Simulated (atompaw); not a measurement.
**Building the PAW (atompaw) potential for C (Z = 6) (PBEsol, non-relativistic).**

| Quantity | Value |
| --- | --- |
| Element | carbon (C) |
| Generator | atompaw 4.2.0.5 |
| Type | PAW |
| Functional | PBEsol |
| Relativity | non-relativistic |
| Frozen core | [He] |
| Valence charge | 4 |
| Reference configuration | 2s1.5 2p2.5 |
| Partial waves | 2s (bound): rc 3.00 bohr; 2s channel at -0.3 Ry: rc 3.00 bohr; 2p (bound): rc 3.00 bohr; 2p channel at 4.95 Ry: rc 3.00 bohr; 3d channel at 0.4 Ry: rc 2.30 bohr; 3d channel at 0.95 Ry: rc 3.00 bohr |
| Local potential | ultrasoft scheme with l = 3 at 0 Ry, radius 2.40 bohr |
| Core correction | smooth core density matched at 2.50 bohr |
| Augmentation charge | sinc compensation charge, radius 2.95 bohr; PAW radius 3.00 bohr; waves and projectors: custom rrkj gramschmidtortho |

All-electron outer shells of the reference configuration (PBEsol, non-relativistic, ld1.x):

| shell | level (eV) | outermost node (bohr) | outermost maximum (bohr) |
| --- | --- | --- | --- |
| 2s | -13.87 | 0.38 | 1.22 |
| 2p | -5.46 | – | 1.20 |

Problem. Is a potential produced?

Solution. No. atompaw 4.2.0.5 stopped with "atompaw: The overlap operator has at least one negative eigenvalue!": the overlap operator built from these waves and projectors is not positive definite.

Run time: the atompaw run behind this lasted 0.29 s of wall time on one thread (processor not recorded).
